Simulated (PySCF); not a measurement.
## Finite-field polarisability of Ar²⁺ (argon, charge +2)

[Ne] 3s2 3p4, high-spin 3P determinant. All numbers are calculated (PySCF 2.14, the non-relativistic Hamiltonian (point nucleus), in def2-QZVPPD (10s7p5d2f1g, 79 functions)). Frozen: [Ne]. Energy changes in a uniform field (μhartree):

```tsv
axis	F (au)	HF	MP2	CCSD	CCSD(T)
x	0.0064	-99.517	-98.231	-97.800	-97.747
x	0.0128	-398.087	-392.945	-391.220	-391.011
y	0.0065	-98.570	-98.525	-98.359	-98.398
y	0.013	-394.324	-394.146	-393.482	-393.637
```

By symmetry the remaining axis equals x.

Problem. Derive α along x at CCSD(T) from the two fields.

Solution. With ΔE = −αF²/2 − γF⁴/24, α = −(16 ΔE(F) − ΔE(2F))/(6F²) = 4.773 bohr³.

Problem. And the mean polarisability at each level?

Solution. The components xx, yy, zz at CCSD(T) are 4.773, 4.658, 4.773, the third axis being equal by symmetry to one of the two computed. Means: HF 4.795, MP2 4.752, CCSD 4.735, CCSD(T) 4.734 bohr³.
